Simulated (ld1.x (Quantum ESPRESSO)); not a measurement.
## Logarithmic derivatives: Ra (Z = 88), ultrasoft

ld1.x (Quantum ESPRESSO) 7.5 input, shortened:

```
&input
   title='Ra', zed=88., rel=1, dft='PBE', iswitch=3,
   config='[Rn] 6d0 7s1 7p0'
 /
 &inputp
   pseudotype=3, tm=.true., lloc=-2, rcloc=2.55,
   nlcc=.false.
 /
6
6S  1  0   2.00   0.00  2.10  2.45  0.0
7S  2  0   1.00   0.00  2.10  2.45  0.0
6P  2  1   6.00   0.00  2.65  3.50  0.0
7P  3  1   0.00   0.00  2.65  3.50  0.0
6D  3  2   0.00   0.00  2.30  2.80  0.0
6D  3  2   0.00   2.35  2.30  2.80  0.0
 &test
   configts(1)='6s2 6p6 6d0 7s1 7p0'
 /
```

The phase is arctan(r·u′/u) with u = r·R(r), unwrapped; energies in Ry, scanned from -5 to 5 Ry. A pole is an energy at which the radial function vanishes at the test radius. The pseudo phase is shifted by a multiple of π to meet the all-electron one at the reference energy, and phase errors are pseudo minus all-electron; the curves can meet again beyond the range given. Levels narrower than the energy grid can be missing from the lists of poles.

For each channel, where are the poles, and over which energies does the pseudopotential scatter like the atom?

```json
{"channel": "s", "radius (bohr)": "3.78", "reference energy (Ry)": "-0.57", "poles, all-electron": "-2.97, 0.87", "poles, pseudo": "-3.03, -1.14, 1.91", "unbroken range about the reference energy with phases within 0.05 rad": "not even at the reference energy", "phase error 1 Ry above the reference energy (rad)": "+0.202"}
{"channel": "p", "radius (bohr)": "3.78", "reference energy (Ry)": "-0.34", "poles, all-electron": "-1.53, 2.01", "poles, pseudo": "-1.58, 0.62", "unbroken range about the reference energy with phases within 0.05 rad": "not even at the reference energy", "phase error 1 Ry above the reference energy (rad)": "-0.473"}
{"channel": "d", "radius (bohr)": "3.78", "reference energy (Ry)": "-0.45", "poles, all-electron": "0.13, 3.85", "poles, pseudo": "0.09, 3.72", "unbroken range about the reference energy with phases within 0.05 rad": "not even at the reference energy", "phase error 1 Ry above the reference energy (rad)": "-0.014"}
```

A Bessel basis up to 400 Ry misses an occupied level by 0.31 Ry, so cutoffs and ghosts were not judged. The potential misses its own reference levels by up to 0.8 eV.

Phases in the s channel:

| E (Ry) | all-electron | pseudo |
| --- | --- | --- |
| -5.00 | 1.437 | 4.579 |
| -4.48 | 1.427 | 4.568 |
| -3.96 | 1.413 | 4.554 |
| -3.44 | 1.389 | 4.529 |
| -2.92 | -1.677 | 1.430 |
| -2.40 | -1.776 | 1.366 |
| -1.88 | -1.830 | 1.315 |
| -1.36 | -1.935 | 1.205 |
| -0.84 | -2.289 | -2.057 |
| -0.32 | -3.983 | -2.916 |
| 0.20 | -4.546 | -4.245 |
| 0.72 | -4.687 | -4.537 |
| 1.24 | -4.766 | -4.642 |
| 1.76 | -4.839 | -4.699 |
| 2.28 | -4.952 | -4.741 |
| 2.80 | -5.304 | -4.777 |
| 3.32 | -7.073 | -4.816 |
| 3.84 | -7.606 | -4.868 |
| 4.36 | -7.731 | -4.954 |
| 4.88 | -7.790 | -5.165 |

Time and hardware: the calculation behind this took 1.8 s of wall time on one thread (processor not recorded).
